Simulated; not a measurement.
Input:

```yaml
crystal:
  periodic: [false, false, false]
  atoms:
    - { symbol: Ta, position_ang: [-0.15023, 0.178246, 0.102432] }
    - { symbol: F, position_ang: [1.742461, 0.323391, 0.240287] }
    - { symbol: Cl, position_ang: [-0.224229, 0.65205, 2.377605] }
    - { symbol: Cl, position_ang: [0.209362, -0.461677, -2.101345] }
    - { symbol: F, position_ang: [-0.967138, 1.758164, -0.365148] }
    - { symbol: Cl, position_ang: [-1.752183, -1.44935, 0.345291] }
    - { symbol: "N", position_ang: [1.591174, -2.485069, 1.149227] }
    - { symbol: H, position_ang: [1.00039, -2.966123, 0.481719] }
    - { symbol: H, position_ang: [1.109834, -2.226391, 2.002827] }
    - { symbol: H, position_ang: [2.133957, -1.70354, 0.745904] }
basis:
  gaussian: { orbitals: def2-SVP }
hamiltonian:
  xc: pbe0
  dispersion: d4
relax:
  f_tol: 0.03
  max_steps: 50
```

Launched with:

```bash
$ dft run input.yaml --threads 4 --pin off --max-ram 5120MiB --backend cpu --events-out ev --progress --plain --runs-dir out
```

Hardware: 4 threads of Intel(R) Xeon(R) Platinum 8259CL CPU @ 2.50GHz (Skylake/Cascade Lake), with other jobs on the host.

Q: Roughly how long does this run take, and how much memory?

A: 62 s, with a peak of 0.5 GiB, for 11 ionic steps.
